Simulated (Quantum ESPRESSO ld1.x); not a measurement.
Question: These are the eigenvalues of the occupied orbitals of an atom or ion with whole-number occupations (eV). All-electron calculation, scalar-relativistic Kohn-Sham, LDA (Slater exchange, Perdew-Zunger correlation), spin-polarised, spherical densities, point nucleus. Program: ld1.x of Quantum ESPRESSO 7.5.

| orbital | eigenvalue |
|---|---|
| 1s up | -118333 |
| 1s down | -118332 |
| 2s up | -24004.5 |
| 2s down | -24001.7 |
| 2p up | -20327.9 |
| 2p down | -20325.5 |
| 3s up | -7743.70 |
| 3s down | -7741.86 |
| 3p up | -6718.42 |
| 3p down | -6716.44 |
| 3d up | -5847.85 |
| 3d down | -5845.32 |
| 4s up | -3427.02 |
| 4s down | -3421.27 |
| 4p up | -3059.02 |
| 4p down | -3053.40 |
| 4d up | -2716.08 |
| 4d down | -2710.42 |

Which element is it, and in what charge state? The configuration may be excited. Open shells, if any, are filled with parallel spins first.

Answer: Z = 92, uranium, charge +48: U48+ in [Kr] 4d8. The list shows which subshells hold electrons but not how many an open one holds; the 1s level, -4348.6 hartree, gives Z - s = 93.3 by -(Z - s)^2/2, which with screening and relativity narrows Z to a few neighbours, and the depths of the outer levels then fix element, charge and occupations together.

The calculation behind this took 0.7 s on one thread (processor not recorded).
